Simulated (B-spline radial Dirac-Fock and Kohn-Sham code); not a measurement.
Model: relativistic Hartree-Fock (Dirac-Fock) wave functions, averaged over the configuration. Program: a B-spline atomic structure program.

Q: This computed X-ray form factor belongs to an atom or ion in its tabulated ground configuration. Which?

```tsv
sin θ/λ (Å⁻¹)	f₀
0.05	47.514
0.1	46.137
0.25	38.993
0.3	36.367
0.4	31.507
0.6	24.185
0.8	19.786
3	5.038
4	3.785
```

A: Te⁴⁺, with 48 electrons in [Kr] 4d10 5s2. f₀ tends to the number of electrons as s goes to zero, which the first rows give only roughly, and the rate of fall reflects the nuclear charge, 52.

Q: This computed X-ray form factor belongs to an atom or ion in its tabulated ground configuration. Which?

```
sin θ/λ (Å⁻¹)      f₀
          0.1  49.792
         0.19  49.255
         0.22  49.004
         0.32  47.929
         0.37  47.260
         0.62  42.866
         1.04  33.556
         1.73  21.207
         2.44  15.357
```

A: Pu⁴⁴⁺, with 50 electrons in [Kr] 4d10 4f4. f₀ tends to the number of electrons as s goes to zero, which the first rows give only roughly, and the rate of fall reflects the nuclear charge, 94.
